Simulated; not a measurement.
The numbers below are computed, except where a source is named.
Species: U. Configuration: [Rn] 5f3 6d1 7s1 7p1 (not the ground configuration).

Level of theory: Dirac Kohn-Sham, PBEsol, spin-unpolarised, spherical densities, finite nucleus; open shells fill j = l - 1/2 first; Fermi nuclear charge, rms radius 5.8571 fm (a radial shooting solver on a logarithmic mesh with Libxc functionals).

Energy parts (eV):
part                       energy
total                  -763495.42
kinetic                 933442.62
electron-nucleus      -1969005.77
Hartree                 284895.81
exchange-correlation    -12828.09

Orbitals (lengths in bohr, moments of r in powers of bohr; <r^-3> diverges for s and p1/2):
| orbital | occ. | eigenvalue (eV) | <r> | <r^-3> | <r^2> |
|---|---|---|---|---|---|
| 1s1/2 | 2 | -115609.1 | 0.01366 | - | 0.0002623 |
| 2s1/2 | 2 | -21594.14 | 0.05657 | - | 0.003862 |
| 2p1/2 | 2 | -20847.14 | 0.04577 | - | 0.002658 |
| 2p3/2 | 4 | -17022.44 | 0.05600 | 35320 | 0.003822 |
| 3s1/2 | 2 | -5451.207 | 0.1473 | - | 0.02498 |
| 3p1/2 | 2 | -5106.132 | 0.1383 | - | 0.02242 |
| 3p3/2 | 4 | -4225.043 | 0.1567 | 8758 | 0.02854 |
| 3d3/2 | 4 | -3669.301 | 0.1351 | 1559 | 0.02142 |
| 3d5/2 | 6 | -3490.406 | 0.1405 | 1200 | 0.02304 |
| 4s1/2 | 2 | -1388.629 | 0.3202 | - | 0.1159 |
| 4p1/2 | 2 | -1232.185 | 0.3184 | - | 0.1155 |
| 4p3/2 | 4 | -1002.399 | 0.3550 | 2309 | 0.1431 |
| 4d3/2 | 4 | -750.7274 | 0.3517 | 385.5 | 0.1426 |
| 4d5/2 | 6 | -708.4426 | 0.3627 | 288.7 | 0.1514 |
| 4f5/2 | 6 | -377.6483 | 0.3521 | 71.16 | 0.1453 |
| 4f7/2 | 8 | -366.6333 | 0.3575 | 66.60 | 0.1497 |
| 5s1/2 | 2 | -308.7437 | 0.6681 | - | 0.4991 |
| 5p1/2 | 2 | -247.8387 | 0.6949 | - | 0.5424 |
| 5p3/2 | 4 | -193.4158 | 0.7742 | 544.7 | 0.6729 |
| 5d3/2 | 4 | -103.8122 | 0.8685 | 74.86 | 0.8571 |
| 5d5/2 | 6 | -95.7476 | 0.8969 | 55.26 | 0.9139 |
| 6s1/2 | 2 | -48.2758 | 1.476 | - | 2.435 |
| 6p1/2 | 2 | -30.6983 | 1.652 | - | 3.068 |
| 6p3/2 | 4 | -21.8294 | 1.892 | 84.86 | 4.035 |
| 7s1/2 | 1 | -4.7965 | 4.017 | - | 18.21 |
| 5f5/2 | 3 | -4.3979 | 1.479 | 5.683 | 2.763 |
| 5f7/2 | 0 | -3.5725 | 1.534 | 5.126 | 3.003 |
| 6d3/2 | 1 | -3.3232 | 3.088 | 5.024 | 11.36 |
| 6d5/2 | 0 | -2.8072 | 3.294 | 3.418 | 12.97 |
| 7p1/2 | 1 | -2.0558 | 5.225 | - | 31.15 |
| 7p3/2 | 0 | -1.4262 | 6.071 | 5.965 | 42.09 |

The highest occupied level is 7p1/2 at -2.056 eV. The configuration is held as typed, so some empty levels lie below it. Summed over all electrons, <r^2> = 114.9 bohr^2, which gives a Langevin (diamagnetic) susceptibility term of -91 x 10^-6 cm^3/mol.

Timing: the calculation behind this took 0.18 s of wall time on one thread (processor not recorded).
